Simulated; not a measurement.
Results of a calculation; reference values are marked as such.
Species: the carbon ion C3+. Configuration: [He] 2s1 (the NIST ground configuration).

Code: a radial shooting solver on a logarithmic mesh with Libxc functionals. Model: non-relativistic Kohn-Sham, LB94 model potential, spin-polarised, spherical densities, point nucleus; open shells are filled with parallel spins first.

Energy parts (hartree):
kinetic: 34.61766
electron-nucleus: -74.74167
Hartree: 9.34435
(The LB94 potential has no energy functional, so no total or exchange-correlation energy is given.)

Orbitals (lengths in bohr, moments of r in powers of bohr; r(max) is where P^2 peaks; r(90%) holds 90 % of the orbital's charge):
orbital  occ.  eigenvalue (hartree)    <r^2>     <r>  r(max)  r(90%)
1s up       1             -13.06395  0.09588  0.2671  0.1744   0.477
1s down     1             -13.04920  0.09802  0.2696  0.1749   0.483
2s up       1              -2.34713    1.915   1.279   1.079    1.97
2s down     0              -2.51685    1.751   1.222   1.034    1.88
2p up       0              -2.08710    1.644   1.161  0.9045    1.89
2p down     0              -2.28658    1.452   1.094  0.8558    1.77
3s up       0              -0.97888    10.28   3.002   2.877    4.36
3s down     0              -1.02556    9.655   2.914   2.781    4.22
3d up       0              -0.87866    7.779   2.611   2.242    3.92
3d down     0              -0.91712    7.210   2.510   2.155    3.78

The highest occupied level is 2s up at -63.869 eV. The configuration is held as typed, so some empty levels lie below it. Spin moment in Bohr magnetons: 1. Summed over all electrons, <r^2> = 2.109 bohr^2, which gives a Langevin (diamagnetic) susceptibility term of -1.67 x 10^-6 cm^3/mol. The density falls to 0.001 e/bohr^3 at r = 2.46 bohr. The spin density at the nucleus is 5.513 e/bohr^3 (1s 0.723, 2s 4.791), a Fermi contact field of 289 T.

The calculation behind this needed 0.64 s of wall time on one thread (processor not recorded).
